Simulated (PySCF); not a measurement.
C8H7GaS, SMILES `[C]1(c2cccs2)=CC=[CH][GaH]1` (Ga–C–C–S torsion 180°), neutral singlet in the gas phase. 

Cartesian coordinates (Å):
```xyz
17

C      2.8789    -0.8117     0.3489
C      3.3507     0.3781    -0.0869
Ga     1.7462     1.4278    -0.4857
C      0.5553    -0.0791     0.0628
C     -0.8809    -0.1455     0.0771
C     -1.7730     0.8478    -0.2900
C     -3.1331     0.4695    -0.1610
C     -3.2766    -0.8127     0.3039
S     -1.7599    -1.5647     0.5875
C      1.4188    -1.0593     0.4301
H      3.5436    -1.6300     0.6553
H      4.4230     0.5721    -0.1510
H      1.4393     2.8630    -1.0187
H     -1.4373     1.8245    -0.6431
H     -3.9762     1.1179    -0.4022
H     -4.2003    -1.3576     0.4956
H      1.0814    -2.0404     0.7898
```
Charge 0, spin multiplicity 1.

All levels are single points at this geometry (PBE0-D3(BJ)/def2-SVP); Pople sets use spherical d functions. Orbital energies aren't observables, and empty levels follow the basis.

ωB97X-D3(BJ)/def2-TZVP in PySCF gives HOMO (eV) = -7.82.

Problem. Estimate the HOMO (eV) from each of these levels: PBE-D3(BJ)/def2-TZVP in PySCF; B3LYP/6-311+G** (LANL2DZ on Ga) in PySCF; BP86/6-31G* in PySCF; M06-2X/6-31G* in PySCF; HF/6-31G* in PySCF.

Solution. 
| level | HOMO (eV) |
|---|---|
| PBE-D3(BJ)/def2-TZVP in PySCF | -4.94 |
| B3LYP/6-311+G** (LANL2DZ on Ga) in PySCF | -5.58 |
| BP86/6-31G* in PySCF | -4.75 |
| M06-2X/6-31G* in PySCF | -6.55 |
| HF/6-31G* in PySCF | -7.24 |
